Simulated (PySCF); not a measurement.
CF3, charge +1, singlet, at a GFN2-xTB geometry (a state made from the parent by changing its charge); CASSCF(4,5)/6-31G (PySCF).

Here is a job for PySCF.
```python
from pyscf import gto, scf, mcscf
import numpy

mol = gto.M(
    atom='''
F    -0.61536244    1.07317178    0.02043593
C    -0.00000000    0.00000000   -0.00000000
F    -0.62174530   -1.06898190   -0.03868762
F     1.23710774   -0.00418989    0.01825170
''',
    basis='6-31g',
    charge=1,
    verbose=4,
)

mf = scf.RHF(mol)
mf.kernel()
mc = mcscf.CASSCF(mf, 5, 4)
mc.fix_spin_(ss=0.0)
mc.kernel()
occ = numpy.linalg.eigvalsh(mc.fcisolver.make_rdm1(mc.ci, mc.ncas, mc.nelecas))[::-1]
ss = mc.fcisolver.spin_square(mc.ci, mc.ncas, mc.nelecas)[0]
print('natural occupations', occ.round(4), ' <S^2>', round(ss, 4))
```

What the program printed (banner, timings and long lists left out):

```
PySCF version 2.14.0

[INPUT] verbose = 4
[INPUT] num. atoms = 4
[INPUT] num. electrons = 32
[INPUT] charge = 1
[INPUT] spin (= nelec alpha-beta = 2S) = 0
[INPUT] symmetry False subgroup None
[INPUT] Mole.unit = angstrom
[INPUT] Symbol           X                Y                Z      unit          X                Y                Z       unit  Magmom
[...]
nuclear repulsion = 129.293420323705
number of shells = 20
number of NR pGTOs = 88
number of NR cGTOs = 36
basis = 6-31g
ecp = {}

******** <class 'pyscf.scf.hf.RHF'> ********
method = RHF
initial guess = minao
damping factor = 0
level_shift factor = 0
DIIS = <class 'pyscf.scf.diis.CDIIS'>
diis_start_cycle = 1
diis_space = 8
diis_damp = 0
SCF conv_tol = 1e-09
SCF conv_tol_grad = None
SCF max_cycles = 50
direct_scf = True
direct_scf_tol = 1e-13
Set gradient conv threshold to 3.16228e-05
Initial guess from minao.
init E= -337.187069382514
[...]
cycle= 1 E= -335.419155610027  delta_E= 1.77  |g|= 0.872  |ddm|=    2
[...]
cycle= 2 E= -335.594320652849  delta_E= -0.175  |g|= 0.432  |ddm|= 1.08
[...]
cycle= 3 E= -335.627899248174  delta_E= -0.0336  |g|= 0.0831  |ddm|= 0.324
[...]
cycle= 4 E= -335.629169650889  delta_E= -0.00127  |g|= 0.0162  |ddm|= 0.0504
[...]
cycle= 5 E= -335.629315179051  delta_E= -0.000146  |g|= 0.00308  |ddm|= 0.0281
[...]
cycle= 6 E= -335.629321384975  delta_E= -6.21e-06  |g|= 0.000673  |ddm|= 0.00535
[...]
cycle= 7 E= -335.629321640887  delta_E= -2.56e-07  |g|= 0.000117  |ddm|= 0.00107
[...]
cycle= 8 E= -335.629321649099  delta_E= -8.21e-09  |g|= 1.1e-05  |ddm|= 0.000201
[...]
cycle= 9 E= -335.629321649146  delta_E= -4.72e-11  |g|= 9.66e-07  |ddm|= 1.7e-05
[...]
Extra cycle  E= -335.629321649147  delta_E= -4.55e-13  |g|= 3.03e-07  |ddm|= 1.08e-06
converged SCF energy = -335.629321649147

******** <class 'pyscf.mcscf.mc1step.CASSCF'> ********
CAS (2e+2e, 5o), ncore = 14, nvir = 17
max_cycle_macro = 50
max_cycle_micro = 4
conv_tol = 1e-07
conv_tol_grad = None
orbital rotation max_stepsize = 0.02
orbital rotation threshold for CI restart = 0.01
augmented hessian ah_max_cycle = 30
augmented hessian ah_conv_tol = 1e-12
augmented hessian ah_linear dependence = 1e-14
augmented hessian ah_level shift = 1e-08
augmented hessian ah_start_tol = 2.5
augmented hessian ah_start_cycle = 3
augmented hessian ah_grad_trust_region = 3
kf_trust_region = 3
kf_interval = 4
ci_response_space = 4
ci_grad_trust_region = 3
with_dep4 0
natorb = False
canonicalization = True
sorting_mo_energy = False
[...]
max. cycles = 50
conv_tol = 1e-08
davidson only = True
linear dependence = 1e-12
level shift = 0.001
max iter space = 12
nroots = 1
pspace_size = 400
spin = None
CASCI E = -335.633871008745  S^2 = 0.0000000
Set conv_tol_grad to 0.000316228
macro iter   1 ( 21 JK    4 micro), CASSCF E = -335.638545198468  dE = -4.67418972e-03  S^2 = 0.0000000
               |grad[o]|=0.0183  |grad[c]|=0.015  |ddm|=0.0143  |maxRot[o]|=0.192
macro iter   2 ( 21 JK    4 micro), CASSCF E = -335.651933289102  dE = -1.33880906e-02  S^2 = 0.0000000
               |grad[o]|=0.0263  |grad[c]|=0.0275  |ddm|=0.0577  |maxRot[o]|= 0.26
macro iter   3 ( 21 JK    4 micro), CASSCF E = -335.674610717519  dE = -2.26774284e-02  S^2 = 0.0000000
               |grad[o]|=0.0352  |grad[c]|=0.104  |ddm|=0.0226  |maxRot[o]|=0.242
macro iter   4 ( 21 JK    4 micro), CASSCF E = -335.686458350841  dE = -1.18476333e-02  S^2 = 0.0000000
               |grad[o]|=0.0353  |grad[c]|=0.0422  |ddm|=0.0143  |maxRot[o]|= 0.21
macro iter   5 ( 21 JK    4 micro), CASSCF E = -335.691388961534  dE = -4.93061069e-03  S^2 = 0.0000000
               |grad[o]|=0.0236  |grad[c]|=0.0268  |ddm|=0.00849  |maxRot[o]|=0.134
macro iter   6 ( 21 JK    4 micro), CASSCF E = -335.693021609717  dE = -1.63264818e-03  S^2 = 0.0000000
               |grad[o]|=0.0133  |grad[c]|=0.0127  |ddm|=0.00411  |maxRot[o]|=0.224
macro iter   7 ( 21 JK    4 micro), CASSCF E = -335.694167944353  dE = -1.14633464e-03  S^2 = 0.0000000
               |grad[o]|=0.00519  |grad[c]|=0.00883  |ddm|=0.00215  |maxRot[o]|=0.248
macro iter   8 ( 21 JK    4 micro), CASSCF E = -335.694384733538  dE = -2.16789185e-04  S^2 = 0.0000000
               |grad[o]|=0.00287  |grad[c]|=0.00107  |ddm|=0.00182  |maxRot[o]|=0.154
macro iter   9 ( 13 JK    3 micro), CASSCF E = -335.694386175247  dE = -1.44170895e-06  S^2 = 0.0000000
               |grad[o]|=0.000477  |grad[c]|=5.6e-05  |ddm|=0.00025  |maxRot[o]|=0.00434
macro iter  10 (  7 JK    1 micro), CASSCF E = -335.694386186822  dE = -1.15748549e-08  S^2 = 0.0000000
               |grad[o]|=4.7e-05  |grad[c]|=4.69e-05  |ddm|=2.07e-05  |maxRot[o]|=0.00118
1-step CASSCF converged in  10 macro (188 JK  36 micro) steps
CASSCF canonicalization
Density matrix diagonal elements [1.97175208 1.97333119 0.02797662 0.01365597 0.01328414]
CASSCF energy = -335.694386186822
CASCI E = -335.694386186822  E(CI) = -9.40167864415997  S^2 = 0.0000000
natural occupations [1.9749e+00 1.9733e+00 2.6300e-02 2.4800e-02 6.0000e-04]  <S^2> 0.0
```
